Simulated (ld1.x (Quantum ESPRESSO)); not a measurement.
**Building the PAW potential for cerium (Ce) (LDA (PZ), scalar-relativistic).**

ld1.x (Quantum ESPRESSO) 7.5 input, shortened:

```
&input
   title='Ce', zed=58., rel=1, dft='PZ', iswitch=3,
   config='[Xe] 4f0 5d2 6s2 6p0'
 /
 &inputp
   pseudotype=3, lpaw=.true., tm=.true., lloc=-1, rcloc=2.15,
   nlcc=.true., new_core_ps=.true., rcore=0.60,
   which_augfun='BG', rmatch_augfun=0.80
 /
8
6S  1  0   2.00   0.00  3.60  4.25  0.0
6S  1  0   0.00   3.85  3.60  4.25  0.0
6P  2  1   0.00   0.00  3.20  3.50  0.0
6P  2  1   0.00   0.40  3.20  3.50  0.0
5D  3  2   2.00   0.00  2.45  3.40  0.0
5D  3  2   0.00   0.20  2.45  3.40  0.0
4F  4  3   0.00   0.00  0.90  1.05  0.0
4F  4  3   0.00  -0.55  0.90  1.05  0.0
 &test
   configts(1)='4f0 5d2 6s2 6p0'
 /
```

All-electron outer shells of the reference configuration (LDA (PZ), scalar-relativistic, ld1.x):

| shell | level (eV) | outermost node (bohr) | outermost maximum (bohr) |
| --- | --- | --- | --- |
| 5s | -44.05 | 0.75 | 1.35 |
| 5p | -25.88 | 0.80 | 1.51 |
| 4f | -11.71 | – | 0.69 |
| 5d | -4.19 | 0.91 | 2.04 |
| 6s | -4.15 | 1.77 | 3.54 |
| 6p | -1.47 | 2.08 | 4.66 |

(1) Does the generator finish with these settings?

Answers

(1) No. ld1.x (Quantum ESPRESSO) 7.5 stopped with "new_paw_hamiltonian: negative rho": the spherical valence density built from the smooth waves and the augmentation charge turned negative at some radius.

Timing: the run behind this lasted 0.33 s of wall time on one thread (processor not recorded).
